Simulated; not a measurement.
Reactions of GaH₅SSi, SMILES `[SiH3][GaH][SH]`.

Gas-phase electronic energies from the program, PBE0-D4/def2-TZVP geometries. CCSD(T)/CBS adds triple-zeta CCSD(T) − MP2 to the extrapolated MP2 energy (def2 sets, frozen cores). This one scheme is used for every species, atoms too. DFT in def2-TZVPP. B3LYP here is the variant with VWN-RPA as its local correlation; programs differ in this. No spin–orbit coupling; open shells (•) take unrestricted orbitals. Spin–orbit coupling would lower the free atoms: a little for S, Si; clearly for Ga. For Ga, Ge outer-core shells are correlated without core-valence functions, so the limit isn't a true one: a few kJ/mol of doubt a bond, and 10 to 20 or more in all where bonds break to atoms. Scalar relativity is left out up to krypton. Each species was taken in one conformer, which may not be the lowest.

| reaction | r2SCAN-D4 (kJ/mol) | PBE-D4 (kJ/mol) | HF/CBS(def2) (kJ/mol) | B3LYP-D4 (kJ/mol) |
| --- | --- | --- | --- | --- |
| `[SiH3][GaH][SH]` + NH₃ → `[NH2][GaH][SiH3]` + H₂S | 56 | 57 | 53 | 54 |
| `[SiH3][GaH][SH]` + `O[SiH3]` → `[SiH3][O][GaH][SH]` + SiH₄ | -56 | -42 | -79 | -60 |
| `[SiH3][GaH][SH]` + `C=C=C(O)Cl` → `C=C=C(Cl)O[SiH3]` + `[SH][GaH2]` | -56 | -40 | -84 | -61 |
| `[SiH3][GaH][SH]` → Ga• + 5 H• + S• + Si• | 2142 | 2109 | 1586 | 2114 |
| `[SiH3][GaH][SH]` + `[SiH3]S` → `[SiH3][S][GaH][SiH3]` + H₂S | -3 | -4 | -1 | -5 |
| `[SiH3][GaH][SH]` + `N=[C]1[CH2][GeH2]1` → `[SiH3]/N=[C]1/[CH2][GeH2]1` + `[SH][GaH2]` | -30 | -18 | -41 | -31 |
| `[SiH3][GaH][SH]` + H₂O → `[OH][GaH][SH]` + SiH₄ | -40 | -27 | -59 | -40 |
| `[SiH3][GaH][SH]` → `[SH][GaH2]` + `[SiH2]` | 281 | 272 | 231 | 256 |
| `[SiH3][GaH][SH]` + H–F → `[F][GaH][SH]` + SiH₄ | -74 | -58 | -101 | -73 |
| `[SiH3][GaH][SH]` + H₂ → `[SiH3][GaH2]` + H₂S | 98 | 96 | 69 | 92 |

Task: Give the CCSD(T)/CBS values in the same order. (An estimate is asked.)

Result: Computed: 51, -59, -60, 2142, -7, -28, -38, 260, -65, 95 kJ/mol.

Largest T1 diagnostic: 0.015, for `[NH2][GaH][SiH3]`.

Wall-clock times of runs on species here (2 to 12 atoms): PBE-D4/def2-TZVPP single point (21 runs), 0.1 to 3.2 s each on 2 to 4 threads; B3LYP-D4/def2-TZVPP single point (21 runs), 0.1 to 7.5 s each on 2 to 4 threads; PBE0-D4/def2-TZVP relaxation (21 runs), 0.15 s to 2.2 min each on 2 to 4 threads, plus one NVIDIA H100 GPU for one of the runs; PBE0-D4/def2-TZVP vibrational analysis (20 runs), 0.15 s to 3 min each on 2 to 4 threads, plus one NVIDIA H100 GPU for one of the runs. They ran on various AMD EPYC, Arm Neoverse and Intel Xeon processors (where recorded). Some hosts and some GPUs were shared, and the program was a development build.
